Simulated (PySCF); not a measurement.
C4H14GeOSi.
Cartesian coordinates in Å at the PBE0-D3(BJ)/def2-SVP level; atoms count from 1:
```xyz
21
C4H14GeOSi angstrom
C     -2.610   -1.700   -0.862
C     -1.364   -0.846   -0.618
C     -1.643    0.210    0.453
C     -0.928   -0.170   -1.921
Si     0.017   -1.995   -0.011
O      1.408   -1.148    0.317
Ge     2.797   -0.556   -0.619
H     -2.436   -2.475   -1.626
H     -3.446   -1.072   -1.217
H     -2.948   -2.204    0.059
H     -0.743    0.804    0.681
H     -1.988   -0.246    1.395
H     -2.429    0.909    0.115
H     -1.724    0.498   -2.295
H     -0.027    0.450   -1.781
H     -0.713   -0.905   -2.714
H      0.284   -3.032   -1.064
H     -0.410   -2.672    1.252
H      2.613    0.958   -0.829
H      2.834   -1.295   -1.971
H      4.054   -0.847    0.214
```

Method used: TDDFT wB97X-D/def2-SVPD, vertical, gas phase, core orbitals frozen in the response in PySCF. Relativistic effects, spin–orbit coupling among them, are left out although an element past zinc is present.

Transition dipole moments from the ground state, in atomic units and in the frame of the coordinates above (overall signs are arbitrary), for the states with f of 0.002 or more among the lowest 8:

| state | E (eV) | μx | μy | μz |
| --- | --- | --- | --- | --- |
| S2 | 7.406 | 0.098 | 0.009 | -0.106 |
| S3 | 7.543 | 0.236 | -0.442 | 0.225 |
| S4 | 7.780 | 0.054 | -0.116 | 0.068 |
| S5 | 8.010 | 0.317 | -0.235 | 0.092 |
| S6 | 8.260 | 0.169 | -0.297 | -0.348 |
| S7 | 8.276 | -0.162 | 0.456 | -0.102 |
| S8 | 8.386 | 0.070 | -0.294 | -0.528 |

**Question.** What oscillator strength does each state have?

**Answer.** f = (2/3) ΔE |μ|² with ΔE in hartree (27.2114 eV).

```csv
state,|μ|² (au),|μ| (D),f
S2,0.021,0.37,0.004
S3,0.301,1.39,0.056
S4,0.021,0.37,0.004
S5,0.164,1.03,0.032
S6,0.238,1.24,0.048
S7,0.245,1.26,0.050
S8,0.370,1.55,0.076
```

**Question.** Which bond between heavy atoms lies closest to the direction of the S8 transition dipole?

**Answer.** C2–C3, at 16° from it; next C2–C4 at 56°.

**Question.** What angle do the transition dipoles of S5 and S7 make?

**Answer.** |cos θ| = |μa·μb| / (|μa| |μb|) = 0.84, so θ ≈ 33° (taken between 0 and 90°, since the signs are arbitrary).

**Question.** How is the summed strength of these states shared among x, y and z?

**Answer.** (2/3) Σ ΔE μα² gives 0.044 for x, 0.127 for y and 0.098 for z, 0.269 in all.

The vertical ionisation energy (ΔSCF) is 9.34 eV, 0.95 eV above S8.

One conformer stands for the species.

Without π bonds the low states may be Rydberg-like; a valence basis with one diffuse set may place them up to an eV too high.

Timing: the TDDFT wB97X-D/def2-SVPD run behind this (21 atoms in its input) took 6.6 min (wall time) on one thread (processor not recorded).
